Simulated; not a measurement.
Someone proposes this structure and relaxes it. C2H6Si (intended: SMILES C=C[SiH3]), positions of C2 and Si3 exchanged.

```xyz
9

C      1.4863    -0.1227    -0.3303
C     -1.2719     0.0456     0.0011
Si     0.4960     0.0952     0.5354
H      1.2822    -0.3358    -1.3752
H      2.5173    -0.0885     0.0063
H      0.7238     0.3064     1.5751
H     -1.9799    -0.9963     0.7593
H     -1.3576    -0.2545    -1.4362
H     -1.8962     1.3505     0.2644
```
Charge 0, spin multiplicity 1.

Task: What does the optimisation end at, by PBE/def2-TZVP, restricted?

Result: After 17 energy evaluations the energy has fallen by 253.0 kcal/mol and it rearranges, SMILES C=[SiH]C. Against the start: Newly counted as bonds: C2–H7 (1.47 → 1.10 Å), C2–H8 (1.47 → 1.10 Å), C2–H9 (1.47 → 1.10 Å). The end point (Cs): minimum.

Final geometry:
Bond lengths (Å): C1–Si3 1.713, C1–H4 1.091, C1–H5 1.091, C2–Si3 1.872, C2–H7 1.100, C2–H8 1.098, C2–H9 1.100, Si3–H6 1.491; angles (°): Si3–C1–H4 122.8, Si3–C1–H5 121.6, H4–C1–H5 115.6, Si3–C2–H7 111.0, Si3–C2–H8 110.2, Si3–C2–H9 111.0, H7–C2–H8 108.5, H7–C2–H9 107.5, H8–C2–H9 108.5, C1–Si3–C2 124.9, C1–Si3–H6 120.4, C2–Si3–H6 114.7.

Another start of this set ends 4.69 kcal/mol lower at this level (the intended structure, SMILES C=C[SiH3]; Cs). Bonds are judged by distance (1.2 times the sum of covalent radii, 1.32 for bridging hydrogen, 1.5 where pieces are held stiffly; atoms across a flat four-ring of two O, N, S or halogen bridges, and doubly bridged s-block atoms, are not joined).
